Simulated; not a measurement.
Someone proposes this structure and relaxes it. C2H10OSi2 (intended: SMILES C[SiH2]C[SiH2]O), torsions set: C1-Si2-C3-Si4 = 120 deg, Si2-C3-Si4-O5 = 60 deg, H6-C1-Si2-C3 = 180 deg.

```xyz
15

C     -1.4160    -0.0567     2.0044
Si     0.2122    -0.1224     1.0951
C     -0.0769    -0.7197    -0.6505
Si     0.4876     0.5819    -1.8661
O      2.1614     0.8955    -1.6490
H     -1.2456     0.2980     3.0416
H     -1.8663    -1.0703     2.0291
H     -2.1025     0.6410     1.4825
H      1.1206    -1.0480     1.7879
H      0.8081     1.2214     1.0630
H      0.4936    -1.6558    -0.8201
H     -1.1588    -0.9153    -0.7975
H      0.2537     0.1006    -3.2356
H     -0.2757     1.8200    -1.6494
H      2.6046     0.0298    -1.8355
```
Charge 0, spin multiplicity 1.

Question: Does this structure survive relaxation with PBE0/def2-TZVP, restricted as run, and what comes out?

Answer: After 24 energy evaluations the energy has fallen by 5.51 kcal/mol and the intended bonds are there. The end point (C1): minimum. The set torsions now read 169, 46, 179°.

Final geometry:
```xyz
15

C     -1.3148    -0.4098     2.2203
Si     0.0032     0.1984     1.0371
C     -0.3520    -0.3236    -0.7305
Si     0.7194     0.4798    -2.0292
O      2.3210     0.4786    -1.6293
H     -1.0859    -0.1061     3.2446
H     -1.3871    -1.5001     2.2000
H     -2.2940    -0.0012     1.9587
H      1.3263    -0.3495     1.4486
H      0.0848     1.6848     1.1052
H     -0.2683    -1.4142    -0.8027
H     -1.3938    -0.0746    -0.9704
H      0.5129    -0.2099    -3.3360
H      0.3613     1.9122    -2.1672
H      2.7671    -0.3649    -1.5494
```

Another start of this set ends 0.67 kcal/mol lower at this level (same bonds; that end against this one: another conformation, O–Si–C–Si torsions 62° against 46°; C1). Bonds are judged by distance (1.2 times the sum of covalent radii, 1.32 for bridging hydrogen, 1.5 where pieces are held stiffly; atoms across a flat four-ring of two O, N, S or halogen bridges, and doubly bridged s-block atoms, are not joined).
